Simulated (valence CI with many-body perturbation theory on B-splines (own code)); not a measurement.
No⁹⁷⁺: electric-dipole lines

Computed by configuration interaction combined with many-body perturbation theory (CI+MBPT): three valence electrons over a frozen Dirac-Fock core [He], a basis of 11 s, 11 p, 10 d, 8 f, 5 g, 2 h functions for each j, with the one-electron correlation potential Σ1 (screened to all orders), the two-electron term Σ2, the three-electron term Σ3, Breit, model QED; selected single and double excitations, second order for the rest, scaled by the run's own slope (own B-spline code, finite nucleus).

No measured spectrum was set against this ion. As an estimate, large intervals hold to a few tenths of a per cent, small ones and those within an open d or f shell to about a per cent.

Lines 51 to 100 of 572 in falling wavelength, among levels below 299160 × 10³ cm⁻¹, chosen from the strongest by gf and those to the six lowest levels. Wavelengths and rates use the calculated energies. Electric multipoles are in the length gauge, E1 and E2 with the static RPA response of the core. Weak lines are less certain than strong ones. Lines between different terms over intervals too small for the method are left out, as are lines whose strength nearly cancels. The highest levels of a list are the least certain.

Levels are named by their leading jj configuration (3d3/2^4 stands for four electrons in 3d with j = 3/2), which in mixed levels can hold well under half, so a name can repeat and another be missing. Letters in brackets count levels of one name in rising energy.

```
λ vac (Å)                          Upper                          Lower   A (s⁻¹)  log gf  Branch %
    27.67          (2p1/2^2 5p3/2) J=3/2             (2p1/2^2 5s) J=1/2  3.66e+12    0.23       0.7
    27.47     (2s 2p1/2 5p3/2) J=3/2 [a]        (2s 2p1/2 5s) J=1/2 [a]  3.74e+12    0.23       1.1
    27.42             (2s^2 5p3/2) J=3/2                (2s^2 5s) J=1/2  3.79e+12    0.23       2.2
    27.37         (2s 2p1/2 5p3/2) J=5/2            (2s 2p1/2 5s) J=3/2  3.75e+12    0.40       2.3
    27.34     (2s 2p1/2 5p3/2) J=3/2 [b]            (2s 2p1/2 5s) J=3/2  1.70e+12   -0.12       0.4
    23.33  (2p1/2 2p3/2 3d5/2) J=5/2 [b]  (2p1/2 2p3/2 3p3/2) J=3/2 [b]  4.25e+11   -0.68       0.0
    23.24  (2p1/2 2p3/2 3d5/2) J=7/2 [b]  (2p1/2 2p3/2 3p3/2) J=5/2 [b]  4.46e+11   -0.54       0.0
    23.12     (2s 2p3/2 3d5/2) J=7/2 [a]     (2s 2p3/2 3p3/2) J=5/2 [a]  5.14e+11   -0.48       0.0
    23.09         (2s 2p1/2 3d5/2) J=7/2         (2s 2p1/2 3p3/2) J=5/2  6.21e+11   -0.40       0.0
    23.07     (2s 2p1/2 3d5/2) J=5/2 [a]     (2s 2p1/2 3p3/2) J=3/2 [a]  6.37e+11   -0.52       0.0
    23.01  (2p1/2 2p3/2 3d5/2) J=7/2 [a]  (2p1/2 2p3/2 3p3/2) J=5/2 [a]  6.46e+11   -0.39       0.1
    22.98     (2s 2p3/2 3d5/2) J=5/2 [b]     (2s 2p3/2 3p3/2) J=3/2 [b]  5.66e+11   -0.57       0.0
    22.94         (2s 2p3/2 3d5/2) J=9/2         (2s 2p3/2 3p3/2) J=7/2  6.55e+11   -0.29      14.6
    22.91          (2p1/2^2 3d5/2) J=5/2          (2p1/2^2 3p3/2) J=3/2  4.94e+11   -0.63       0.0
    22.86     (2s 2p1/2 3d5/2) J=5/2 [b]     (2s 2p1/2 3p3/2) J=3/2 [b]  5.60e+11   -0.58       0.0
    22.84      (2p1/2 2p3/2 3d5/2) J=9/2      (2p1/2 2p3/2 3p3/2) J=7/2  6.32e+11   -0.31       0.2
    22.72             (2s^2 3d5/2) J=5/2             (2s^2 3p3/2) J=3/2  6.96e+11   -0.49       0.0
    22.56     (2s 2p3/2 3d5/2) J=7/2 [b]     (2s 2p3/2 3p3/2) J=5/2 [b]  5.42e+11   -0.48       0.0
    22.53         (2s 2p1/2 3d5/2) J=3/2         (2s 2p1/2 3p3/2) J=1/2  5.77e+11   -0.76       0.0
    22.28  (2p1/2 2p3/2 3d5/2) J=5/2 [a]  (2p1/2 2p3/2 3p3/2) J=3/2 [a]  4.39e+11   -0.71       0.0
    22.07     (2s 2p3/2 3d5/2) J=5/2 [a]     (2s 2p3/2 3p3/2) J=3/2 [a]  4.26e+11   -0.73       0.0
    20.05          (2p1/2^2 2p3/2) J=3/2         (2s 2p1/2 2p3/2) J=5/2  1.51e+11   -1.44       0.1
    14.38     (2s 2p1/2 4d3/2) J=3/2 [b]     (2s 2p1/2 4p1/2) J=1/2 [b]  5.04e+12   -0.20       0.2
    14.32         (2s 2p1/2 4d3/2) J=1/2     (2s 2p1/2 4p1/2) J=1/2 [b]  7.79e+12   -0.32       0.2
    14.17             (2s^2 4d3/2) J=3/2             (2s^2 4p1/2) J=1/2  9.37e+12    0.05       0.3
    14.15          (2p1/2^2 4d3/2) J=3/2          (2p1/2^2 4p1/2) J=1/2  9.36e+12    0.05       1.0
    14.13     (2s 2p1/2 4d3/2) J=3/2 [a]     (2s 2p1/2 4p1/2) J=1/2 [a]  9.24e+12    0.04       0.6
    14.12         (2s 2p1/2 4d3/2) J=5/2         (2s 2p1/2 4p1/2) J=3/2  9.39e+12    0.23       1.1
    14.01     (2s 2p1/2 4d3/2) J=3/2 [b]         (2s 2p1/2 4p1/2) J=3/2  4.30e+12   -0.30       0.1
    13.95     (2s 2p1/2 4p3/2) J=3/2 [b]        (2s 2p1/2 4s) J=1/2 [b]  6.23e+12   -0.14       0.8
    13.93         (2s 2p1/2 4p3/2) J=1/2        (2s 2p1/2 4s) J=1/2 [b]  9.86e+12   -0.24       0.9
    13.82          (2p1/2^2 4p3/2) J=3/2             (2p1/2^2 4s) J=1/2  1.14e+13    0.12       1.4
    13.79     (2s 2p1/2 4p3/2) J=3/2 [a]        (2s 2p1/2 4s) J=1/2 [a]  1.14e+13    0.11       2.4
    13.77             (2s^2 4p3/2) J=3/2                (2s^2 4s) J=1/2  1.17e+13    0.12       5.5
    13.75         (2s 2p1/2 4p3/2) J=5/2            (2s 2p1/2 4s) J=3/2  1.16e+13    0.29       5.7
    13.73     (2s 2p1/2 4p3/2) J=3/2 [b]            (2s 2p1/2 4s) J=3/2  5.24e+12   -0.23       0.7
    6.059  (2p1/2 2p3/2 3d3/2) J=5/2 [b]  (2p1/2 2p3/2 3p1/2) J=3/2 [b]  1.11e+13   -0.44       0.4
    6.022     (2s 2p1/2 3d3/2) J=3/2 [b]     (2s 2p1/2 3p1/2) J=1/2 [b]  1.65e+13   -0.45       0.2
    6.008  (2p1/2 2p3/2 3d3/2) J=3/2 [b]  (2p1/2 2p3/2 3p1/2) J=3/2 [b]  1.74e+13   -0.42       0.2
    6.005         (2s 2p1/2 3d3/2) J=1/2     (2s 2p1/2 3p1/2) J=1/2 [b]  2.28e+13   -0.61       0.2
    5.972          (2p1/2^2 4d5/2) J=5/2  (2p1/2 2p3/2 3p1/2) J=3/2 [b]  6.85e+12   -0.66       0.1
    5.957  (2p1/2 2p3/2 3d3/2) J=1/2 [b]  (2p1/2 2p3/2 3p1/2) J=3/2 [b]  2.05e+13   -0.66       0.2
    5.903         (2s 2p1/2 4d5/2) J=7/2         (2s 2p3/2 3p1/2) J=5/2  9.97e+12   -0.38       1.6
    5.885     (2s 2p3/2 3d3/2) J=5/2 [a]     (2s 2p3/2 3p1/2) J=3/2 [a]  1.25e+13   -0.41       0.2
    5.872     (2s 2p3/2 3d3/2) J=5/2 [a]         (2s 2p3/2 3p1/2) J=5/2  1.47e+13   -0.34       0.2
    5.867     (2s 2p3/2 3d3/2) J=3/2 [b]     (2s 2p3/2 3p1/2) J=3/2 [b]  1.30e+13   -0.57       0.2
    5.864     (2s 2p3/2 3d3/2) J=3/2 [b]         (2s 2p3/2 3p1/2) J=1/2  1.66e+13   -0.47       0.2
    5.858             (2s^2 3d3/2) J=3/2             (2s^2 3p1/2) J=1/2  2.97e+13   -0.21       0.4
    5.853     (2s 2p3/2 3d3/2) J=3/2 [a]     (2s 2p3/2 3p1/2) J=3/2 [a]  2.11e+13   -0.36       0.3
    5.851          (2p1/2^2 3d3/2) J=3/2          (2p1/2^2 3p1/2) J=1/2  3.09e+13   -0.20       2.6
```

Timing: the calculation behind this took 98 s of wall time on one thread of Arm Neoverse V1. The host was shared with other jobs.
